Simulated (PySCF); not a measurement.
CH$_{3}$Cl$_{2}$Sn (SMILES [CH3][Sn]([Cl])[Cl]), doublet, geometry from GFN2-xTB (such geometries of metal compounds can be far from the true shape) (the spin is typed, not shown lowest) (core potentials on Sn).

PySCF was given this input:
```python
from pyscf import gto, scf, dft

mol = gto.M(
    atom='''
Sn   -0.25987517    0.10089511    0.41959888
C    -1.92570834   -1.45600401   -0.35249903
H    -1.41774794   -1.94074201   -1.17614683
H    -2.78104771   -0.87777075   -0.67520745
H    -2.16104505   -2.14229292    0.44986603
Cl    0.01934069    1.63428595   -1.40025402
Cl    1.79876807   -1.12534039    0.37299158
''',
    basis='def2-tzvpd',
    ecp={'Sn': 'def2-tzvpd'},
    spin=1,
    verbose=4,
)

mf = dft.UKS(mol)
mf.xc = 'blyp'
mf = mf.density_fit(auxbasis='def2-universal-jkfit')
mf.kernel()
```

Q: What does this run give for the HOMO energy, Mulliken (on the basis functions themselves) charges in atom order, number of basis functions?

A: 
| Item | Result |
|---|---|
| HOMO energy | -5.88 eV |
| Mulliken (on the basis functions themselves) charges in atom order | Sn1 0.93, C2 -0.98, H3 0.27, H4 0.29, H5 0.29, Cl6 -0.40, Cl7 -0.40 |
| number of basis functions | 212 |

These values belong to the state on which the SCF converged, which isn't shown to be the lowest.

Q: Roughly what does it cost on one core?

A: about 70 core-seconds (a rough figure).
